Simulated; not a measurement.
All-electron atom: Db+ in [Rn] 5f14 6d1 7s2 7d1 (not the ground configuration). Calculated with a radial shooting solver on a logarithmic mesh with Libxc functionals: scalar-relativistic Kohn-Sham, MS2 meta-GGA, spin-polarised, spherical densities, finite nucleus; open shells are filled with parallel spins first (spin-orbit coupling, left out, can overturn this in heavy ions); meta-GGA in the generalised Kohn-Sham scheme; Fermi nuclear charge, rms radius 5.96 fm (estimated from 0.836 A^(1/3) + 0.57 fm).

Unscreened Slater integrals over Kohn-Sham orbitals (cm^-1). They are taken over the spin-up orbitals. Empty in this configuration: 7p.

\begin{tabular}{lr}
integral & value \\ \hline
F0(7d,7d) & 30223 \\
F2(7d,7d) & 16722 \\
F4(7d,7d) & 11405 \\
F0(7d,6d) & 38314 \\
F2(7d,6d) & 7984.0 \\
F4(7d,6d) & 3411.4 \\
G0(7d,6d) & 1820.8 \\
G2(7d,6d) & 2339.5 \\
G4(7d,6d) & 1902.3 \\
F0(7d,7s) & 37351 \\
G2(7d,7s) & 2300.7 \\
F0(7d,5f) & 40215 \\
F2(7d,5f) & 3469.8 \\
F4(7d,5f) & 1415.1 \\
G1(7d,5f) & 1074.9 \\
G3(7d,5f) & 953.16 \\
G5(7d,5f) & 763.19 \\
F0(7d,7p) & 35771 \\
F2(7d,7p) & 14401 \\
G1(7d,7p) & 10938 \\
G3(7d,7p) & 7233.9 \\
F0(6d,6d) & 93334 \\
F2(6d,6d) & 49506 \\
F4(6d,6d) & 32901 \\
F0(6d,7s) & 79562 \\
G2(6d,7s) & 30346 \\
F0(6d,5f) & 117070 \\
F2(6d,5f) & 34307 \\
F4(6d,5f) & 17162 \\
G1(6d,5f) & 14744 \\
G3(6d,5f) & 12005 \\
G5(6d,5f) & 9321.2 \\
F0(6d,7p) & 62105 \\
F2(6d,7p) & 23829 \\
G1(6d,7p) & 13842 \\
G3(6d,7p) & 10594 \\
F0(7s,7s) & 72094 \\
F0(7s,5f) & 91456 \\
G3(7s,5f) & 4678.3 \\
F0(7s,7p) & 58953 \\
G1(7s,7p) & 30863 \\
F0(5f,5f) & 222080 \\
F2(5f,5f) & 111310 \\
F4(5f,5f) & 73278 \\
F6(5f,5f) & 54061 \\
F0(5f,7p) & 67729 \\
F2(5f,7p) & 10234 \\
G2(5f,7p) & 2609.9 \\
G4(5f,7p) & 2335.9 \\
F0(7p,7p) & 51899 \\
F2(7p,7p) & 28261 \\
\end{tabular}

Derived for the open shells (J is the average intra-shell exchange parameter used in DFT+U). 6d: Racah B = F2/49 - 5 F4/441 = 637.3 cm^-1, C = 35 F4/441 = 2611 cm^-1, C/B = 4.10, F4/F2 = 0.665, J = (F2 + F4)/14 = 5886 cm^-1. 7d: Racah B = F2/49 - 5 F4/441 = 212.0 cm^-1, C = 35 F4/441 = 905.2 cm^-1, C/B = 4.27, F4/F2 = 0.682, J = (F2 + F4)/14 = 2009 cm^-1.

Time and hardware: the calculation behind this took 0.51 s of wall time on one thread (processor not recorded).
